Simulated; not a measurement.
BF$_{2}$, charge +1, singlet, at a GFN2-xTB geometry (a state made from the parent by changing its charge). Base run: BLYP/def2-TZVP.

Here is a job for the program.
Input:
```yaml
crystal:
  periodic: [false, false, false]
  atoms:
    - {symbol: F, position_ang: [-0.00000000, -0.00000000, -1.21895791]}
    - {symbol: B, position_ang: [0.00000000, 0.00000000, 0.00000000]}
    - {symbol: F, position_ang: [0.00000000, 0.00000000, 1.21895791]}
basis:
  gaussian:
    orbitals: def2-TZVP
hamiltonian:
  xc: blyp
total_charge: 1
```

The base run was repeated with changes; each row names its change, and settings that it needs were set with it.

```
change                                      E (Eh)
--------------------------------------  ----------
base                                    -224.33825
functional = PBE-QIDH                   -224.10027
functional = pbe; dispersion = d3bjatm  -224.12639
functional = wB97M-V                    -224.30238
functional = pbe                        -224.12567
functional = pbe0                       -224.12624
functional = B97M-V                     -224.29645
functional = BHLYP                      -224.27280
functional = b3lyp; dispersion = d3bj   -224.35630
functional = pbe; dispersion = d3bj     -224.12639
functional = wB97X-V                    -224.27684
functional = B2PLYP                     -224.23069
functional = revpbe                     -224.27864
```

Totals shift with the method and basis; they matter in differences.
